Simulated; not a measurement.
Reactions of C2H10GeSi (`C[CH]([SiH3])[GeH3]`).

Computed with an electronic-structure code on PBE0-D4/def2-TZVP structures; ΔE is electronic, products minus reactants. CBS: MP2 limit from def2 TZ/QZ plus the TZ coupled-cluster correction, frozen cores. This one scheme is used for every species. Elements past krypton have def2 core potentials. For Ge, In, Te outer-core shells are correlated without core-valence functions, which leaves a few kJ/mol of doubt a bond. Scalar relativity is left out up to krypton. Each species was taken in one conformer, which may not be the lowest.

Problem. Order these by ΔE at CCSD(T)/CBS, lowest first. (An estimate is asked.)
A. `C[CH]([SiH3])[GeH3]` + `[CH3][In]([NH2])[TeH]` → `[CH3][In]([NH2])[GeH3]` + `CC([SiH3])[TeH]`
B. `C[CH]([SiH3])[GeH3]` + `[SiH3]CS` → `[SiH3][SiH2]CS` + `C[CH2][GeH3]`
C. `C[CH]([SiH3])[GeH3]` + `N[SiH](O)O` → `O[SiH](O)[NH][GeH3]` + `CC[SiH3]`
D. `C[CH]([SiH3])[GeH3]` + `COC#CN` → `NC#C[O][GeH3]` + `CC(C)[SiH3]`
E. `C[CH]([SiH3])[GeH3]` + NH₃ → `N[CH]([SiH3])[GeH3]` + CH₄
F. `C[CH]([SiH3])[GeH3]` + `[CH3][AlH][SH]` → `[CH3][AlH][S][GeH3]` + `CC[SiH3]`
G. `C[CH]([SiH3])[GeH3]` + `C[O][GeH2][SH]` → `[SiH3][O][GeH2][SH]` + `C[CH](C)[GeH3]`

Solution. G (-1.61 eV), D (-0.82 eV), F (-0.60 eV), C (-0.19 eV), B (-0.01 eV), E (+0.44 eV), A (+0.97 eV).

Largest T1 diagnostic: 0.013, for `[CH3][In]([NH2])[GeH3]`.

Wall-clock times of runs on species here: PBE0-D4/def2-TZVP vibrational analysis (13 runs), 1.7 s to 12 min each. They ran on 2 to 4 threads of various AMD EPYC and Arm Neoverse processors (where recorded), plus one NVIDIA H100 GPU for 2 of the runs. Some shared hosts and GPUs; development build.
